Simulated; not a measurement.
TiMeF3 (CH3F3Ti) was relaxed with r2SCAN-D4 (def2-SVP) in these states: charge +1 doublet, neutral singlet. The geometries follow in no particular order.

A:

Cartesian coordinates in Å:
```
Ti 0.922 0.065 0.481
C -1.163 -0.082 -0.606
H -1.020 0.837 -1.197
H -1.751 -0.040 0.324
H -0.953 -1.059 -1.069
F 0.983 -1.277 1.523
F 0.898 1.552 1.304
F 2.083 0.004 -0.760
```

B:

| atom | x (Å) | y (Å) | z (Å) |
| --- | --- | --- | --- |
| Ti1 | 0.9614 | 0.0611 | 0.1032 |
| C2 | -1.0617 | -0.0675 | -0.1140 |
| H3 | -1.5412 | 0.0610 | 0.8715 |
| H4 | -1.3199 | -1.0572 | -0.5282 |
| H5 | -1.4038 | 0.7252 | -0.8014 |
| F6 | 1.6478 | -0.1744 | -1.4794 |
| F7 | 1.4234 | -1.1974 | 1.2141 |
| F8 | 1.2940 | 1.6493 | 0.7342 |

Task: Judge from the bond lengths which geometry belongs to which state (an estimate).

Result: A is the charge +1 doublet (Ti1–C2 2.356 Å, Ti1–F8 1.700 Å, Ti1–F7 1.700 Å); B is the neutral singlet (Ti1–C2 2.039 Å, Ti1–F8 1.741 Å, Ti1–F7 1.741 Å).

Of two timed runs behind this (r2SCAN-D4/def2-SVP relaxation; inputs of 8 atoms), the shorter took 9 s of wall time and the longer 24 s, on 4 threads of Arm Neoverse V2. The hosts were shared, and the program was a development build.
